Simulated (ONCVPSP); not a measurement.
## Cs (Z = 55): ONCV pseudisation with PBE, scalar-relativistic reference atom.

* Element: caesium
* Generator: ONCVPSP 4.0.1
* Type: optimised norm-conserving Vanderbilt (ONCV)
* Functional: PBE
* Relativity: scalar-relativistic
* Frozen core: [Xe]
* Valence charge: 1
* Reference configuration: 6s1
* Partial waves: 6s: rc 4.00 bohr, ncon 4, nbas 7, qcut 1.3 1/bohr, 2 projectors, debl 0.5 Ha; p scattering state at 0.14 Ha: rc 3.40 bohr, ncon 3, nbas 7, qcut 2.9 1/bohr, 1 projector; d scattering state at 0.13 Ha: rc 3.70 bohr, ncon 4, nbas 9, qcut 2.3 1/bohr, 2 projectors, debl 3.4 Ha
* Local potential: polynomial inside 2.50 bohr (lpopt 5, dvloc0 6 Ha)
* Core correction: polynomial model core, fcfact 0.2

All-electron outer shells of the reference configuration (PBE, scalar-relativistic, ld1.x):

| shell | level (eV) | outermost node (bohr) | outermost maximum (bohr) |
| --- | --- | --- | --- |
| 6s | -2.09 | 2.11 | 4.80 |

Q: Is a potential produced?

A: No. ONCVPSP 4.0.1 stopped with "ERROR pspot: first pseudo wave function has node, program will stop": the optimised pseudo-wave of the first projector has a node, so the radial equation cannot be inverted for a potential. It happened in the p channel.

Cost: the ONCVPSP run behind this lasted 0.88 s of wall time on one thread (processor not recorded).
